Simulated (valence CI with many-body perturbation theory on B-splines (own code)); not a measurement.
## Forbidden lines of Fl65+

Method: valence CI with perturbative core correlation (CI+MBPT): three valence electrons over a frozen Dirac-Fock core [Kr] 4d10, radial functions for each j: 8 s, 8 p, 9 d, 9 f, 6 g, 3 h, 2 i, with the one-electron correlation potential Σ1 (screened to all orders), the two-electron term Σ2, the three-electron term Σ3, Breit, model QED; selected single and double excitations, second order for the rest (own B-spline code, finite nucleus).

No measured spectrum was set against this ion. As an estimate, large intervals hold to a few tenths of a per cent, small ones and those within an open d or f shell to about a per cent. Core correlation moves these levels by up to 13000 cm⁻¹, and in measured spectra 5 to 20 % of such shifts remained as error; rates that hang on mixing are uncertain with them. Only levels of the ground parity were solved; by the run's estimate the other parity begins above the list, which can be wrong where configurations are misplaced. The start configuration was taken from a lighter ion of the sequence.

Lines 51 to 100 of 120 in falling wavelength, among levels below 184.06 eV, chosen from the decays that carry over 1 % of a level's rate. Wavelengths and rates use the calculated energies. Electric multipoles are in the length gauge, E1 and E2 with the static RPA response of the core. S is in atomic units (e²a₀⁴ for E2 and M2, e²a₀⁶ for E3), for M1 in squared Bohr magnetons. Weak lines are less certain than strong ones. Lines between different terms over intervals too small for the method are left out, as are lines whose strength nearly cancels. The highest levels of a list are the least certain.

Levels are named by their leading jj configuration (3d3/2^4 stands for four electrons in 3d with j = 3/2), which in mixed levels can hold well under half, so a name can repeat and another be missing. Letters in brackets count levels of one name in rising energy.

| λ vac (Å) | Upper | Lower | Type | A (s⁻¹) | S (a.u.) |
| --- | --- | --- | --- | --- | --- |
| 255.8 | (4f5/2 4f7/2^2) J=7/2 [a] | (4f5/2^2 4f7/2) J=7/2 [a] | M1 | 3.98e+05 | 1.98e+00 |
| 255.6 | (4f5/2 4f7/2^2) J=15/2 | (4f5/2^2 4f7/2) J=13/2 | M1 | 5.52e+05 | 5.46e+00 |
| 254.8 | (4f5/2 4f7/2^2) J=11/2 [a] | (4f5/2^2 4f7/2) J=13/2 | M1 | 7.09e+04 | 5.22e-01 |
| 253.7 | (4f5/2 4f7/2^2) J=7/2 [a] | (4f5/2^2 4f7/2) J=5/2 [a] | M1 | 1.18e+06 | 5.69e+00 |
| 249.6 | (4f7/2^3) J=11/2 | (4f5/2 4f7/2^2) J=9/2 [b] | M1 | 8.04e+05 | 5.57e+00 |
| 249.5 | (4f5/2 4f7/2^2) J=7/2 [b] | (4f5/2^2 4f7/2) J=9/2 [b] | M1 | 1.84e+04 | 8.45e-02 |
| 248.1 | (4f5/2 4f7/2^2) J=3/2 [a] | (4f5/2^2 4f7/2) J=3/2 [a] | M1 | 1.42e+06 | 3.21e+00 |
| 246.0 | (4f5/2 4f7/2^2) J=3/2 [a] | (4f5/2^2 4f7/2) J=5/2 [a] | M1 | 2.02e+05 | 4.45e-01 |
| 245.3 | (4f7/2^3) J=3/2 | (4f5/2 4f7/2^2) J=5/2 [a] | M1 | 7.88e+05 | 1.72e+00 |
| 244.8 | (4f5/2 4f7/2^2) J=13/2 [a] | (4f5/2^2 4f7/2) J=11/2 [a] | M1 | 2.08e+06 | 1.59e+01 |
| 244.0 | (4f7/2^3) J=9/2 | (4f5/2 4f7/2^2) J=7/2 [a] | M1 | 9.82e+05 | 5.28e+00 |
| 243.1 | (4f5/2 4f7/2^2) J=3/2 [b] | (4f5/2^2 4f7/2) J=3/2 [b] | M1 | 4.38e+05 | 9.33e-01 |
| 242.7 | (4f5/2 4f7/2^2) J=3/2 [b] | (4f5/2^2 4f7/2) J=1/2 | M1 | 9.21e+05 | 1.95e+00 |
| 242.3 | (4f5/2 4f7/2^2) J=3/2 [b] | (4f5/2^2 4f7/2) J=5/2 [b] | M1 | 2.71e+05 | 5.73e-01 |
| 242.1 | (4f5/2 4f7/2^2) J=9/2 [a] | (4f5/2^2 4f7/2) J=9/2 [a] | M1 | 1.25e+06 | 6.59e+00 |
| 241.8 | (4f7/2^3) J=9/2 | (4f5/2 4f7/2^2) J=11/2 [a] | M1 | 2.71e+05 | 1.42e+00 |
| 238.4 | (4f5/2^2 4f7/2) J=9/2 [a] | (4f5/2^3) J=9/2 | M1 | 8.53e+05 | 4.29e+00 |
| 236.5 | (4f5/2 4f7/2^2) J=13/2 [b] | (4f5/2^2 4f7/2) J=15/2 | M1 | 8.29e+04 | 5.69e-01 |
| 235.2 | (4f5/2 4f7/2^2) J=5/2 [b] | (4f5/2^2 4f7/2) J=3/2 [b] | M1 | 4.17e+05 | 1.21e+00 |
| 235.1 | (4f5/2 4f7/2^2) J=11/2 [a] | (4f5/2^2 4f7/2) J=9/2 [a] | M1 | 6.89e+05 | 3.98e+00 |
| 234.8 | (4f7/2^3) J=9/2 | (4f5/2 4f7/2^2) J=9/2 [a] | M1 | 9.52e+05 | 4.57e+00 |
| 234.4 | (4f5/2 4f7/2^2) J=5/2 [b] | (4f5/2^2 4f7/2) J=5/2 [b] | M1 | 9.15e+05 | 2.62e+00 |
| 233.2 | (4f5/2 4f7/2^2) J=9/2 [b] | (4f5/2^2 4f7/2) J=7/2 [a] | M1 | 1.46e+05 | 6.87e-01 |
| 233.1 | (4f5/2 4f7/2^2) J=5/2 [a] | (4f5/2^2 4f7/2) J=3/2 [a] | M1 | 3.67e+05 | 1.03e+00 |
| 233.1 | (4f5/2 4f7/2^2) J=7/2 [a] | (4f5/2^2 4f7/2) J=9/2 [a] | M1 | 3.42e+04 | 1.28e-01 |
| 233.0 | (4f5/2 4f7/2^2) J=5/2 [a] | (4f5/2^2 4f7/2) J=7/2 [a] | M1 | 3.05e+05 | 8.58e-01 |
| 232.3 | (4f7/2^3) J=15/2 | (4f5/2 4f7/2^2) J=13/2 [a] | M1 | 1.61e+06 | 1.20e+01 |
| 231.6 | (4f5/2 4f7/2^2) J=17/2 | (4f5/2^2 4f7/2) J=15/2 | M1 | 5.56e+05 | 4.61e+00 |
| 231.3 | (4f5/2 4f7/2^2) J=5/2 [a] | (4f5/2^2 4f7/2) J=5/2 [a] | M1 | 1.30e+05 | 3.59e-01 |
| 230.7 | (4f7/2^3) J=3/2 | (4f5/2 4f7/2^2) J=3/2 [a] | M1 | 1.27e+06 | 2.31e+00 |
| 229.8 | (4f5/2^2 4f7/2) J=5/2 [b] | (4f5/2^3) J=3/2 | M1 | 3.63e+05 | 9.80e-01 |
| 229.6 | (4f5/2 4f7/2^2) J=9/2 [c] | (4f5/2^2 4f7/2) J=9/2 [b] | M1 | 2.53e+05 | 1.14e+00 |
| 229.5 | (4f5/2^2 4f7/2) J=1/2 | (4f5/2^3) J=3/2 | M1 | 6.53e+05 | 5.85e-01 |
| 229.1 | (4f5/2^2 4f7/2) J=3/2 [b] | (4f5/2^3) J=3/2 | M1 | 9.15e+03 | 1.63e-02 |
| 228.3 | (4f5/2 4f7/2^2) J=5/2 [c] | (4f5/2^2 4f7/2) J=7/2 [c] | M1 | 7.45e+05 | 1.97e+00 |
| 226.6 | (4f5/2 4f7/2^2) J=7/2 [b] | (4f5/2^2 4f7/2) J=5/2 [b] | M1 | 9.20e+05 | 3.18e+00 |
| 226.1 | (4f7/2^3) J=11/2 | (4f5/2 4f7/2^2) J=11/2 [a] | M1 | 3.82e+05 | 1.96e+00 |
| 223.6 | (4f5/2 4f7/2^2) J=5/2 [b] | (4f5/2^2 4f7/2) J=7/2 [b] | M1 | 3.74e+05 | 9.32e-01 |
| 222.1 | (4f5/2 4f7/2^2) J=1/2 | (4f5/2^2 4f7/2) J=3/2 [a] | M1 | 6.88e+04 | 5.59e-02 |
| 221.0 | (4f5/2^2 4f7/2) J=13/2 | (4f5/2^3) J=9/2 | E2 | 1.02e+02 | 6.76e-04 |
| 220.0 | (4f7/2^3) J=11/2 | (4f5/2 4f7/2^2) J=9/2 [a] | M1 | 4.38e+05 | 2.07e+00 |
| 220.0 | (4f5/2 4f7/2^2) J=9/2 [a] | (4f5/2^2 4f7/2) J=11/2 [a] | M1 | 1.85e+05 | 7.31e-01 |
| 218.8 | (4f5/2 4f7/2^2) J=11/2 [b] | (4f5/2^2 4f7/2) J=13/2 | M1 | 8.88e+04 | 4.14e-01 |
| 218.5 | (4f5/2^2 4f7/2) J=7/2 [a] | (4f5/2^3) J=9/2 | M1 | 2.09e+05 | 6.48e-01 |
| 217.4 | (4f5/2 4f7/2^2) J=13/2 [b] | (4f5/2^2 4f7/2) J=13/2 | M1 | 2.56e+05 | 1.36e+00 |
| 216.5 | (4f5/2 4f7/2^2) J=7/2 [b] | (4f5/2^2 4f7/2) J=7/2 [b] | M1 | 1.27e+05 | 3.82e-01 |
| 214.2 | (4f5/2 4f7/2^2) J=11/2 [a] | (4f5/2^2 4f7/2) J=11/2 [a] | M1 | 2.39e+05 | 1.04e+00 |
| 213.3 | (4f5/2 4f7/2^2) J=7/2 [c] | (4f5/2^2 4f7/2) J=9/2 [b] | M1 | 4.87e+05 | 1.40e+00 |
| 211.4 | (4f5/2 4f7/2^2) J=9/2 [c] | (4f5/2^2 4f7/2) J=11/2 [b] | M1 | 3.14e+05 | 1.10e+00 |
| 209.0 | (4f5/2 4f7/2^2) J=3/2 [b] | (4f5/2^2 4f7/2) J=5/2 [a] | M1 | 2.99e+05 | 4.05e-01 |

The run behind this took 99 s of wall time on one thread of Arm Neoverse V1. The host was shared with other jobs, which can slow a run.
